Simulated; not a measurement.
Molecule: C₃H₁₀NSi, net charge -1, singlet state. It need not be the lowest isomer of its formula. Whether it binds its extra electron was not tested at this geometry. 
Structure (B3LYP-D3(BJ)/def2-TZVP minimum search):
```
Si
N 1 1.6525
H 2 1.0158 1 117.28
C 1 1.9085 2 109.30 3 180.00
H 4 1.0939 1 110.17 2 -59.23
H 4 1.0939 5 107.52 1 -120.07
H 4 1.0956 5 108.25 6 -116.74
C 1 1.9308 2 118.60 3 61.62
H 8 1.0946 1 110.08 2 55.12
H 8 1.0959 9 107.31 1 120.20
H 8 1.0974 9 108.16 10 115.91
C 1 1.9308 2 118.60 3 -61.62
H 12 1.0946 1 110.08 2 -55.12
H 12 1.0959 13 107.31 1 -120.20
H 12 1.0974 13 108.16 14 -115.91
```
Charge -1, spin multiplicity 1.

Total electronic energies in hartree. Cores are frozen in the correlated levels unless marked. Spin-orbit coupling is left out. No relativistic terms. CBS(X,Y): correlation extrapolated as X^-3; Hartree-Fock from the larger set. [CCSD(T)-MP2]/basis is that difference in the basis named.

| level | program | energy (Eh) |
|---|---|---|
| HF/cc-pV(Q+d)Z | unnamed code | -462.92051 |
| RI-HF/cc-pV(Q+d)Z | unnamed code | -462.92042 |
| r2SCAN-D3(BJ)/def2-TZVPD | unnamed code + dftd3 | -464.58339 |
| B97M-V/def2-TZVPD | unnamed code | -464.63407 |
| BHLYP-D3(BJ)/def2-TZVPD | unnamed code + dftd3 | -464.61139 |
| RI-MP2/cc-pV(T+d)Z | unnamed code | -463.80080 |
| SCS-MP2/6-31G | unnamed code | -463.11935 |
| CCSD(T)/cc-pVTZ | unnamed code | -463.88580 |
| RI-MP2/CBS(aug-cc-pV(T+d)Z,aug-cc-pV(Q+d)Z)+[CCSD(T)-MP2]/aug-cc-pV(T+d)Z | unnamed code | -464.0180 |

Totals of different functionals don't rank their quality; only differences between species are comparable.
